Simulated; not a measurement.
Results of a calculation; reference values are marked as such.
All-electron atom: Fm65+ in [Ar] 3d10 4s2 4p5. Level of theory: scalar-relativistic Kohn-Sham, LDA (Slater exchange, VWN5 correlation), spin-polarised, spherical densities, finite nucleus; open shells are filled with parallel spins first (spin-orbit coupling, left out, can overturn this in heavy ions); Fermi nuclear charge, rms radius 5.89 fm (estimated from 0.836 A^(1/3) + 0.57 fm) (a radial shooting solver on a logarithmic mesh with Libxc functionals).

Radial electron density D(r) = 4 pi r^2 rho(r):

| r (bohr) | D(r) (e/bohr) | spin D(r) |
|---|---|---|
| 0.001021 | 35.46 | 0.0000971 |
| 0.001287 | 46.25 | 0.000399 |
| 0.001637 | 59.90 | 0.00112 |
| 0.002064 | 75.45 | 0.00263 |
| 0.002624 | 93.48 | 0.00594 |
| 0.003309 | 111.6 | 0.0125 |
| 0.004207 | 129.1 | 0.0261 |
| 0.005305 | 142.1 | 0.0517 |
| 0.006744 | 148.6 | 0.101 |
| 0.008505 | 146.8 | 0.186 |
| 0.01081 | 138.3 | 0.331 |
| 0.01363 | 130.1 | 0.539 |
| 0.01733 | 131.7 | 0.809 |
| 0.02186 | 149.6 | 1.04 |
| 0.02779 | 179.0 | 1.09 |
| 0.03505 | 197.8 | 0.798 |
| 0.04455 | 187.2 | 0.236 |
| 0.05618 | 157.3 | 0.0130 |
| 0.07142 | 146.0 | 0.783 |
| 0.0908 | 168.9 | 1.98 |
| 0.1145 | 175.2 | 1.70 |
| 0.1456 | 125.9 | 0.138 |
| 0.1836 | 69.96 | 0.985 |
| 0.2334 | 49.48 | 4.44 |
| 0.2943 | 36.43 | 4.95 |
| 0.3741 | 14.00 | 2.14 |
| 0.4718 | 2.320 | 0.377 |
| 0.5998 | 0.1213 | 0.0207 |
| 0.7564 | 0.001942 | 0.000343 |

D(r) has 3 maxima, at r = 0.00719, 0.0368, 0.106 bohr, and minima at 0.0151, 0.0681 bohr, inside which lie 1.82, 10.72 electrons.

Run time: the run behind this took 0.15 s of wall time on one thread (processor not recorded).
